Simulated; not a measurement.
Seven cases of atomisation energy with Al to Br (electronic energies, kcal/mol); geometries: B3LYP-D3(BJ)/def2-TZVP. The cases were drawn at random from those of this class that have a high level and all functionals, leaving out states under which another spin lies or may lie. Left out are anions, K, Ca, elements past Kr, ionisation of Li, Na and Mg, pi-pi* triplets of linear molecules and other triplets made from a closed-shell parent. Runs that doubt their state, and full CI more than 15 mEh from coupled cluster, are set aside; a case stays where another high level and all functionals remain. AFQMC serves as high level only in triple zeta or larger, with a steady walk, a bar under 0.8 kcal/mol and agreement with other high levels or trials where they ran; where none ran, an unstable determinant or (outside 3d species) a high T1 diagnostic also bars it, so strongly correlated cases are thinned. No case was kept or dropped by the size of a functional's miss. High levels with a bar over 0.5 kcal/mol are left out too, and the seventh case lies inside the range of the six. Affinities count positive where energy is released, gaps as the second state minus the first. B3LYP is by the program in def2-TZVPD. High levels: P = CCSD(T)/CBS(cc-pV(Q+d)Z,cc-pV(5+d)Z) + [CCSDT(Q) - CCSD(T)]/cc-pV(T+d)Z + core + X2C; Q = CCSD(T)/CBS(cc-pV(T+d)Z,cc-pV(Q+d)Z) + [CCSDT(Q) - CCSD(T)]/cc-pV(D+d)Z + core + X2C; R = CCSD(T)/CBS(cc-pVQZ,cc-pV5Z) + [CCSDT(Q) - CCSD(T)]/cc-pVTZ; S = CCSD(T)/CBS(cc-pVQZ,cc-pV5Z) + [CCSDT(Q) - CCSD(T)]/cc-pVTZ + [CCSDTQ - CCSDT(Q)]/cc-pVDZ; T = CCSD(T)/CBS(cc-pVTZ,cc-pVQZ) + [CCSDT(Q) - CCSD(T)]/cc-pVDZ; U = CCSD(T)/CBS(cc-pVTZ,cc-pVQZ) + [CCSDT(Q) - CCSD(T)]/cc-pVTZ. Open shells are spin-unrestricted; no spin-orbit coupling. Correlated methods leave the cores frozen (noble-gas shells, and filled d and f shells in the p block). Rows without X2C or -DK are non-relativistic. CBS(X,Y): correlation extrapolated as X^-3, Hartree-Fock from the larger set (Q,5: extrapolated as (X+1)exp(-9√X)). A bracket is a step between two methods taken in the basis named. Functionals run without relativity, which enters their misses. '+ core + X2C': CCSD(T) terms for core correlation (cc-pwCVTZ, 1s frozen past Ne) and scalar relativity (cc-pVTZ-DK). For partners of very few electrons the exact lower level stands in for a higher one.

| case | B3LYP | level | high level |
|---|---|---|---|
| GaOFH2 (SMILES [OH][GaH][F]) | 373.6 | R | 389.5 |
| BGeH4 (SMILES [BH][GeH3], doublet) | 353.7 | U | 352.4 |
| BSiH3F2 (difluoroboranylsilane, SMILES FB(F)[SiH3]) | 608.8 | Q | 615.5 |
| H2BSeO (SMILES O[B][SeH], doublet) | 390.7 | T | 391.8 |
| GaH3Se (SMILES [GaH2][SeH]) | 270.3 | S | 275.9 |
| H2BSO (SMILES B(O)[S], doublet) | 427.4 | Q | 429.9 |
| SiNH2Cl (SMILES N[Si]Cl) | 390.9 | P | withheld |

### Question
Fit a straight line from B3LYP to the high level over the first six rows by least squares, predict the seventh, and compare with the calculation.

### Answer
Means: B3LYP 404.08, high level 409.17. Sxx = 63997.4, Sxy = 64244.2, slope 1.0039, intercept +3.51 kcal/mol; residual standard deviation 6.7 kcal/mol. Seventh row: 1.0039·(390.9) +3.51 = 395.9 kcal/mol. The calculation gave 395.9 kcal/mol: the line differs from it by +0.0, B3LYP itself by -5.0.
